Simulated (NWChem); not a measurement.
# C$_{3}$H$_{4}$O$_{3}$; SMILES C1(OCO1)C=O

```xyz
10

O     -0.0008    -2.4121    -0.0726
C      0.0011    -1.3054     0.3845
C      0.0005    -0.0442    -0.4712
O     -1.0238     0.8500    -0.0927
C     -0.0004     1.7584     0.2602
O      1.0238     0.8512    -0.0932
H      0.0033    -1.0996     1.4860
H      0.0003    -0.3148    -1.5457
H     -0.0012     2.6769    -0.3591
H     -0.0003     2.0253     1.3345
```
Atoms are numbered in this order, from 1.

All runs: NWChem. Coordinates come from a PBE0/def2-SVP optimisation. Level: M06-2X/def2-SVP with SMD (1 M gas to 1 M solution), gas-phase geometry.

```tsv
solvent	dielectric constant	solvation free energy (kcal/mol)	cavity-dispersion-structure term (kcal/mol)	dipole in solution (D)
water	78.4	-6.3	3.9	3.31
toluene	2.37	-4.5	-1.6	2.81
ethanol	24.9	-5.8	3.3	3.24
anisole	4.22	(withheld)	-1.4	(withheld)
dimethyl sulfoxide	46.8	-6.4	-1.4	3.05
```

**Question.** Fill in the missing entries.

**Answer.** 
- anisole, solvation free energy (kcal/mol): -5.2
- anisole, dipole in solution (D): 2.91
